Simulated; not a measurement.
`CCN[SiH3]` + `O[Si]S` → `[SiH3]O[Si]S` + `CCN`  (ligand exchange at the Si–N bond)

Program: an electronic-structure code. Geometries: PBE0-D4/def2-TZVP. ΔE: electronic, gas phase. CBS: MP2 limit from def2 TZ/QZ plus the TZ coupled-cluster correction, frozen cores. This one scheme is used for every species. Each species was taken in one conformer, which may not be the lowest.

```json
{"species": "`CCN[SiH3]`", "CCSD/CBS(def2) energy (Eh)": "-425.28647"}
{"species": "`O[Si]S`", "CCSD/CBS(def2) energy (Eh)": "-763.24643"}
{"species": "`[SiH3]O[Si]S`", "CCSD/CBS(def2) energy (Eh)": "-1053.56010"}
{"species": "`CCN`", "CCSD/CBS(def2) energy (Eh)": "-134.99430"}
```

Task: Work out ΔE.

Result: ΔE = (-1053.56010) + (-134.99430) − (-425.28647) − (-763.24643) = -0.02150 Eh = -56.4 kJ/mol. CCSD(T)/CBS gives -55.3 kJ/mol.

Largest T1 diagnostic among the species: 0.015.

From BLYP to BHLYP (50 % exact exchange), in def2-TZVPP and without D4, ΔE moves by −5.0 kJ/mol. Leaving LDA and LC-ωPBE aside and taking each functional with its dispersion term where it has one, the values, not all of them listed here, spread over 14.5 kJ/mol, from BHLYP-D4 to revPBE-D4. LDA lies +5.1 kJ/mol from PBE without D4.

Wall-clock times of runs on species here (5 to 13 atoms): revPBE-D4/def2-TZVPP single point (4 runs), 0.9 to 9.1 s each; PBE0-D4/def2-TZVP vibrational analysis (4 runs), 47 s to 5 min each. They ran on 2 to 4 threads of AMD EPYC or AMD EPYC 7R13 (where recorded). Some hosts were shared, so the times are rough. The program was a development build.
